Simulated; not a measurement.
Reactions of CH2FNO (`N=C(O)F`).

Program: an electronic-structure code. Geometries: PBE0-D4/def2-TZVP. ΔE: electronic, gas phase. CCSD(T)/CBS adds triple-zeta CCSD(T) − MP2 to the extrapolated MP2 energy (def2 sets, frozen cores). This one scheme is used for every species, atoms too. Functionals use def2-TZVPP. No spin–orbit coupling; open shells (•) take unrestricted orbitals. Spin–orbit coupling would lower the free atoms: a little for C, F, O. Each species was taken in one conformer, which may not be the lowest.

```tsv
reaction	CCSD/CBS(def2) (eV)	r2SCAN-D4 (eV)	B2PLYP (eV)	CCSD(T)/CBS(def2) (eV)
`N=C(O)F` + HCl → `N=C(O)Cl` + H–F	0.09	0.15	0.13	0.04
`N=C(O)F` + CH₃OH → `N=C(O)CO` + H–F	-0.35	-0.16	-0.21	-0.38
`N=C(O)F` + H₂S → `N=C(F)S` + H₂O	0.25	0.30	0.29	0.21
`N=C(O)F` → C• + F• + 2 H• + N• + O•	24.20	24.97	24.66	24.81
`N=C(O)F` + `N[SiH2]S` → `N=C(F)S[SiH2]N` + H₂O	0.22	0.27	0.26	0.16
```

Largest T1 diagnostic: 0.014, for `N=C(F)S`.

Wall-clock times of runs on species here: PBE0-D4/def2-TZVP vibrational analysis (10 runs), 0.8 s to 6.3 min each. They ran on 2 to 4 threads of various AMD EPYC and Arm Neoverse processors (where recorded). Some shared hosts; development build.
